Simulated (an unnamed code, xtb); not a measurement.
# C4H5ClO2S: 4 structures ranked

4 gas-phase structures of C4H5ClO2S, from a drawn sample of its isomers (lower ones may exist). Each was relaxed with GFN2-xTB; where two conformers were screened, the lower at r2SCAN-D4/def2-SVP is listed:

A. `O=S1(=O)CCC=C1Cl`, a singlet
B. `CS/C(Cl)=C/C(=O)O`, a singlet
C. `S=C1OCC(Cl)CO1`, a singlet
D. `O=S1(=O)C=C(Cl)CC1`, a singlet

Q: Which do you expect lowest at r2SCAN-D4/def2-SVP, and how would the others follow?

A: Calculated order at r2SCAN-D4/def2-SVP: B (0.000), C (0.469), D (2.347), A (2.517) eV.

Energies above the lowest of each column, in eV; the last columns are at PBE0-D3(BJ)/def2-SVP geometries and were run for some of them only (a dash: not run or not comparable):

```
structure  GFN2-xTB  HF/STO-3G  r2SCAN-D4/def2-SVP  PBE0-D3(BJ)/def2-SVP  CCSD(T)/def2-SVP + ΔMP2/def2-TZVPP
        B     0.523      1.148               0.000                 0.000                               0.000
        C     0.000      0.000               0.469                 0.382                               0.561
        D     1.152     11.048               2.347                     –                                   –
        A     1.229     11.193               2.517                     –                                   –
```

CCSD(T)/def2-SVP + ΔMP2/def2-TZVPP puts B lowest of those it was run on; GFN2-xTB picks C, HF/STO-3G picks C. Some further structures that were screened fall inside this span and aren't listed. Flexible structures stand in one conformer each, not always the lowest. Frequencies (GFN2-xTB) were run for B, C alone. ΔMP2 is the change of the MP2 energy from the smaller to the larger basis.

Over these structures GFN2-xTB departs from r2SCAN-D4/def2-SVP by 0.634 eV on average once a common shift is removed. The r2SCAN-D4/def2-SVP energy: about 2.6 s on a shared host (unnamed code, xtb 6.7.1).
